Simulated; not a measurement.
Fr XXXIII, 55 electrons, occupied as [Kr] 4d10 4f9. Method: scalar-relativistic Kohn-Sham, exchange-only LDA, spin-polarised, spherical densities, point nucleus; open shells are filled with parallel spins first (spin-orbit coupling, left out, can overturn this in heavy ions); computed with a radial shooting solver on a logarithmic mesh with Libxc functionals.

Radial electron density D(r) = 4 pi r^2 rho(r):

| r (bohr) | D(r) (e/bohr) | spin D(r) |
|---|---|---|
| 0.002097 | 42.98 | -0.000618 |
| 0.002731 | 57.74 | -0.000816 |
| 0.003528 | 74.46 | -0.00103 |
| 0.004557 | 92.20 | -0.00125 |
| 0.005886 | 108.5 | -0.00146 |
| 0.007665 | 120.2 | -0.00168 |
| 0.009901 | 123.4 | -0.00200 |
| 0.01279 | 118.3 | -0.00270 |
| 0.01652 | 110.4 | -0.00427 |
| 0.02151 | 110.8 | -0.00716 |
| 0.02779 | 127.7 | -0.0105 |
| 0.0359 | 154.4 | -0.0108 |
| 0.04637 | 167.6 | 0.00175 |
| 0.06038 | 151.8 | 0.0616 |
| 0.07799 | 132.5 | 0.284 |
| 0.1007 | 142.9 | 1.02 |
| 0.1301 | 157.2 | 3.01 |
| 0.1695 | 125.2 | 7.13 |
| 0.2189 | 87.79 | 12.5 |
| 0.2828 | 93.68 | 15.9 |
| 0.3653 | 91.17 | 13.9 |
| 0.4756 | 48.06 | 7.55 |
| 0.6144 | 12.60 | 2.38 |
| 0.7936 | 1.470 | 0.365 |
| 1.025 | 0.06556 | 0.0215 |
| 1.335 | 0.0007606 | 0.000313 |

D(r) has 4 maxima, at r = 0.00951, 0.0460, 0.127, 0.319 bohr, and minima at 0.0189, 0.0818, 0.235 bohr, inside which lie 1.86, 10.98, 30.22 electrons.

Cost: the calculation behind this needed 0.25 s on one thread (processor not recorded).
